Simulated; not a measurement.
Consider the substitution at a C–F bond: `N=C(F)CO` + HBr → `N=C(Br)CO` + H–F.

Computed with an electronic-structure code on PBE0-D4/def2-TZVP structures; ΔE is electronic, products minus reactants. CBS: MP2 limit from def2 TZ/QZ plus the TZ coupled-cluster correction, frozen cores. This one scheme is used for every species. Functionals use def2-TZVPP. B3LYP here is the variant with VWN-RPA as its local correlation; programs differ in this. HSE06 is defined as in plane-wave codes. For Br outer-core shells are correlated without core-valence functions, which leaves a few kJ/mol of doubt a bond. Scalar relativity is left out up to krypton. Each species was taken in one conformer, which may not be the lowest.

`N=C(F)CO`:

Cartesian coordinates in Å:
```
N 0.867 0.009 1.535
C 0.853 0.225 0.311
F 1.906 0.816 -0.264
C -0.199 -0.082 -0.718
O -1.367 -0.607 -0.153
H 0.006 -0.467 1.798
H -0.379 0.824 -1.310
H 0.204 -0.832 -1.405
H -1.891 0.114 0.205
```

HBr:

Z-matrix (Å, degrees):
```
Br
H 1 1.420
```

`N=C(Br)CO`:

Cartesian coordinates in Å:
```
N -0.156 0.629 -1.337
C 0.485 0.277 -0.329
Br 2.363 0.581 -0.056
C -0.171 -0.442 0.809
O -1.527 -0.645 0.580
H 0.381 1.110 -2.051
H -0.007 0.148 1.720
H 0.354 -1.397 0.951
H -1.723 -0.261 -0.286
```

H–F:

```xyz
2

F     0.205   -0.385   -0.146
H    -0.205    0.385    0.146
```

```csv
level,ΔE (kcal/mol),difference from CCSD(T)/CBS
PBE-D4,-3.9,0.6
BLYP-D4,-3.5,1.0
r2SCAN-D4,-2.1,2.4
PBE0-D4,-2.7,1.8
B3LYP-D4,-2.2,2.3
r2SCANh-D4,-1.9,2.6
HSE06-D4,-2.8,1.7
BHLYP-D4,-0.4,4.1
ωB97X-V,0.2,4.7
ωB97M-V,-0.5,4.0
B2PLYP,-2.1,2.4
BLYP,-0.9,3.6
HSE06,-1.8,2.7
MP2/def2-SVP,0.6,5.1
MP2/def2-QZVPP,-7.4,-2.9
SCS-MP2/def2-QZVPP,-5.0,-0.5
CCSD(T)/CBS,-4.5,0
```

Largest T1 diagnostic among the species: 0.012.

From PBE to PBE0 (25 % exact exchange), in def2-TZVPP and without D4, ΔE moves by +1.0 kcal/mol. The D4 term adds −2.0 kcal/mol with B3LYP and −1.0 kcal/mol with PBE0; it sums over pairs of atoms, weighted by their polarisabilities, and B3LYP, whose exchange is more repulsive, gets the larger term. In def2-TZVPP, CCSD(T) changes the Hartree–Fock value by −7.9 kcal/mol (the triples alone add −1.4 kcal/mol) and MP2 changes it by −11.4 kcal/mol.

CCSD(T)/CBS has its own doubt, a few kJ/mol and more with outer-core shells, so smaller differences from it don't rank the levels.

Wall times of runs on species here (2 to 9 atoms): BLYP-D4/def2-TZVPP single point (4 runs), 0.15 to 2.6 s each; PBE0-D4/def2-TZVPP single point (4 runs), 0.15 to 3.3 s each; r2SCANh-D4/def2-TZVPP single point (4 runs), 0.45 to 6 s each; wB97X-V/def2-TZVPP single point (4 runs), 0.4 to 9 s each; PBE0-D4/def2-TZVP relaxation (4 runs), 0.76 to 36 s each; PBE0-D4/def2-TZVP vibrational analysis (4 runs), 1.2 s to 2.5 min each. They ran on 2 to 4 threads of AMD EPYC 7R13 or Arm Neoverse V1 (where recorded). Some hosts were shared with other jobs. The program was a development build.
